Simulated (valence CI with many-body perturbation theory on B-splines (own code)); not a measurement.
## E1 line list for Ds¹⁰⁴⁺

Level of theory: configuration interaction combined with many-body perturbation theory (CI+MBPT): four valence electrons over a frozen Dirac-Fock core [He], radial functions for each j: 11 s, 11 p, 10 d, 8 f, 5 g, 2 h, with the one-electron correlation potential Σ1, the two-electron term Σ2, the three-electron term Σ3, Breit, model QED; selected CI, second order for the rest, scaled by the run's own slope (own B-spline code, finite nucleus).

No measured spectrum was set against this ion. As an estimate, large intervals hold to a few tenths of a per cent, small ones and those within an open d or f shell to about a per cent. Among the levels kept, up to 1600 cm⁻¹ of a level comes from second order outside the variational space, and about a tenth of that is noise between levels of different J, which matters for small intervals.

Lines 1 to 50 of 600 in falling wavelength, among levels below 344000 × 10³ cm⁻¹, chosen from the strongest by gf and those to the six lowest levels. Wavelengths and rates use the calculated energies. Electric multipoles are in the length gauge, E1 and E2 with the static RPA response of the core. Weak lines are less certain than strong ones. Lines between different terms over intervals too small for the method are left out, as are lines whose strength nearly cancels. The highest levels of a list are the least certain.

Levels are named by their leading jj configuration (3d3/2^4 stands for four electrons in 3d with j = 3/2), which in mixed levels can hold well under half, so a name can repeat and another be missing. Letters in brackets count levels of one name in rising energy.

| λ vac (nm) | Upper | Lower | A (s⁻¹) | log gf | Branch % |
| --- | --- | --- | --- | --- | --- |
| 40.54 | (2s 2p1/2^2 4d3/2) J=1 | (2s 2p1/2^2 4p3/2) J=1 | 5.15e+07 | -2.42 | 0.0 |
| 32.23 | (2s^2 2p1/2 4d3/2) J=2 | (2s^2 2p1/2 4p3/2) J=2 | 1.20e+08 | -2.03 | 0.0 |
| 31.21 | (2s 2p1/2^2 4p1/2) J=1 | (2s 2p1/2^2 4s) J=0 | 2.43e+08 | -1.97 | 0.0 |
| 28.97 | (2s 2p1/2^2 4d3/2) J=2 | (2s 2p1/2^2 4p3/2) J=2 | 1.66e+08 | -1.98 | 0.0 |
| 24.70 | (2s^2 2p1/2 4d3/2) J=1 | (2s^2 2p1/2 4p3/2) J=1 | 2.50e+08 | -2.16 | 0.0 |
| 22.28 | (2s^2 2p1/2 4p1/2) J=1 | (2s^2 2p1/2 4s) J=1 | 1.34e+09 | -1.52 | 0.0 |
| 21.22 | (2s^2 2p1/2 4p1/2) J=1 | (2s^2 2p1/2 4s) J=0 | 7.78e+08 | -1.80 | 0.0 |
| 20.09 | (2s 2p1/2^2 4p1/2) J=0 | (2s 2p1/2^2 4s) J=1 | 2.78e+09 | -1.77 | 0.0 |
| 19.53 | (2s 2p1/2^2 4p1/2) J=1 | (2s 2p1/2^2 4s) J=1 | 2.03e+09 | -1.46 | 0.0 |
| 15.59 | (2s 2p1/2^2 3p1/2) J=1 | (2s 2p1/2^2 3s) J=0 | 4.61e+08 | -2.30 | 0.0 |
| 13.85 | (2s^2 2p1/2 4p1/2) J=0 | (2s^2 2p1/2 4s) J=1 | 8.63e+09 | -1.61 | 0.0 |
| 12.86 | (2s 2p1/2 2p3/2 3p1/2) J=3 | (2s 2p1/2 2p3/2 3s) J=2 [b] | 1.26e+09 | -1.66 | 0.0 |
| 11.67 | (2s^2 2p1/2 3d3/2) J=2 | (2s^2 2p1/2 3p3/2) J=2 | 5.79e+08 | -2.23 | 0.0 |
| 11.45 | (2s 2p1/2 2p3/2 3p1/2) J=2 [a] | (2s 2p1/2 2p3/2 3s) J=1 [a] | 1.27e+09 | -1.91 | 0.0 |
| 11.17 | (2s 2p1/2^2 3d3/2) J=2 | (2s 2p1/2^2 3p3/2) J=2 | 7.01e+08 | -2.18 | 0.0 |
| 11.14 | (2s 2p1/2 2p3/2 3p1/2) J=1 [b] | (2s 2p1/2 2p3/2 3s) J=1 [c] | 1.83e+09 | -1.99 | 0.0 |
| 10.87 | (2s 2p1/2 2p3/2 3p1/2) J=0 | (2s 2p1/2 2p3/2 3s) J=1 [c] | 3.45e+09 | -2.21 | 0.0 |
| 10.81 | (2s 2p1/2 2p3/2 3p1/2) J=2 [c] | (2s 2p1/2 2p3/2 3s) J=2 [c] | 1.64e+09 | -1.84 | 0.0 |
| 10.63 | (2s 2p1/2 2p3/2 3p1/2) J=1 [b] | (2s 2p1/2 2p3/2 3s) J=2 [c] | 1.23e+09 | -2.20 | 0.0 |
| 9.966 | (2p1/2^2 2p3/2 3p1/2) J=2 | (2p1/2^2 2p3/2 3s) J=1 | 2.74e+09 | -1.69 | 0.0 |
| 9.557 | (2s^2 2p1/2 3d3/2) J=1 | (2s^2 2p1/2 3p3/2) J=1 | 9.65e+08 | -2.40 | 0.0 |
| 9.475 | (2s 2p1/2^2 4f7/2) J=3 | (2s 2p1/2^2 4d5/2) J=2 | 2.16e+10 | -0.69 | 0.0 |
| 9.451 | (2s 2p1/2 2p3/2 3p1/2) J=2 [a] | (2s 2p1/2 2p3/2 3s) J=3 | 1.26e+09 | -2.07 | 0.0 |
| 9.173 | (2s 2p1/2 2p3/2 3p1/2) J=1 [b] | (2s 2p1/2 2p3/2 3s) J=0 | 1.61e+09 | -2.21 | 0.0 |
| 9.088 | (2p1/2^2 2p3/2 3p1/2) J=2 | (2p1/2^2 2p3/2 3s) J=2 | 3.73e+09 | -1.64 | 0.0 |
| 9.014 | (2s 2p1/2^2 4f7/2) J=4 | (2s 2p1/2^2 4d5/2) J=3 | 2.64e+10 | -0.54 | 0.0 |
| 8.986 | (2s^2 2p1/2 4f7/2) J=4 | (2s^2 2p1/2 4d5/2) J=3 | 2.66e+10 | -0.54 | 0.0 |
| 8.979 | (2s 2p1/2 2p3/2 3p1/2) J=2 [c] | (2s 2p1/2 2p3/2 3s) J=1 [b] | 3.13e+09 | -1.72 | 0.0 |
| 8.958 | (2s^2 2p1/2 4f7/2) J=3 | (2s^2 2p1/2 4d5/2) J=3 | 1.28e+09 | -1.97 | 0.0 |
| 8.924 | (2s^2 2p1/2 4f7/2) J=3 | (2s^2 2p1/2 4d5/2) J=2 | 2.58e+10 | -0.67 | 0.0 |
| 8.843 | (2s 2p1/2^2 4f7/2) J=3 | (2s 2p1/2^2 4d5/2) J=3 | 1.32e+09 | -1.96 | 0.0 |
| 8.796 | (2p1/2^2 2p3/2 3p1/2) J=1 | (2p1/2^2 2p3/2 3s) J=2 | 7.08e+09 | -1.61 | 0.0 |
| 8.683 | (2s^2 2p1/2 3p1/2) J=1 | (2s^2 2p1/2 3s) J=1 | 5.76e+09 | -1.71 | 0.0 |
| 8.584 | (2s^2 2p1/2 3p1/2) J=1 | (2s^2 2p1/2 3s) J=0 | 3.01e+09 | -2.00 | 0.0 |
| 8.159 | (2s 2p1/2 2p3/2 3p1/2) J=3 | (2s 2p1/2 2p3/2 3s) J=3 | 4.88e+09 | -1.47 | 0.0 |
| 7.944 | (2s^2 2p3/2 3d3/2) J=3 | (2s^2 2p3/2 3p3/2) J=3 | 1.67e+09 | -1.96 | 0.0 |
| 7.924 | (2s 2p1/2 2p3/2 3p1/2) J=1 [a] | (2s 2p1/2 2p3/2 3s) J=2 [a] | 9.36e+09 | -1.58 | 0.0 |
| 7.547 | (2s 2p1/2 2p3/2 3p1/2) J=2 [a] | (2s 2p1/2 2p3/2 3s) J=2 [a] | 5.87e+09 | -1.60 | 0.0 |
| 7.462 | (2s 2p1/2^2 3p1/2) J=1 | (2s 2p1/2^2 3s) J=1 | 9.88e+09 | -1.61 | 0.0 |
| 7.339 | (2s^2 2p3/2 3p1/2) J=2 | (2s^2 2p3/2 3s) J=1 | 7.41e+09 | -1.52 | 0.0 |
| 7.232 | (2s^2 2p3/2 3p1/2) J=1 | (2s^2 2p3/2 3s) J=1 | 2.67e+09 | -2.20 | 0.0 |
| 7.096 | (2s 2p1/2^2 3p1/2) J=0 | (2s 2p1/2^2 3s) J=1 | 1.68e+10 | -1.90 | 0.0 |
| 6.659 | (2s^2 2p3/2 3p1/2) J=2 | (2s^2 2p3/2 3s) J=2 | 9.79e+09 | -1.49 | 0.0 |
| 6.571 | (2s^2 2p3/2 3p1/2) J=1 | (2s^2 2p3/2 3s) J=2 | 1.69e+10 | -1.48 | 0.0 |
| 5.974 | (2s 2p1/2 2p3/2 3p1/2) J=2 [b] | (2s 2p1/2 2p3/2 3s) J=2 [b] | 4.24e+09 | -1.95 | 0.0 |
| 5.357 | (2s 2p1/2 2p3/2 3p1/2) J=1 [c] | (2s 2p1/2 2p3/2 3s) J=1 [c] | 4.35e+09 | -2.25 | 0.0 |
| 5.236 | (2s 2p1/2 2p3/2 3p1/2) J=1 [c] | (2s 2p1/2 2p3/2 3s) J=2 [c] | 2.15e+10 | -1.58 | 0.0 |
| 5.162 | (2s 2p1/2 2p3/2 3p1/2) J=2 [b] | (2s 2p1/2 2p3/2 3s) J=1 [a] | 6.06e+09 | -1.92 | 0.0 |
| 4.999 | (2s 2p1/2 2p3/2 3p1/2) J=2 [c] | (2s 2p1/2 2p3/2 3s) J=2 [b] | 5.17e+09 | -2.01 | 0.0 |
| 4.856 | (2s 2p1/2 2p3/2 3p1/2) J=1 [c] | (2s 2p1/2 2p3/2 3s) J=0 | 6.95e+09 | -2.13 | 0.0 |

How does gf follow from A for the line at 8.584 nm?

gf = 1.4992 × (2J+1)_upper × A / σ², with σ = 1164971 cm⁻¹ and 2J+1 = 3: gf = 0.00999.

Run time: the run behind this took 2 min (wall time) on one thread of Arm Neoverse V2. The host was shared with other jobs.
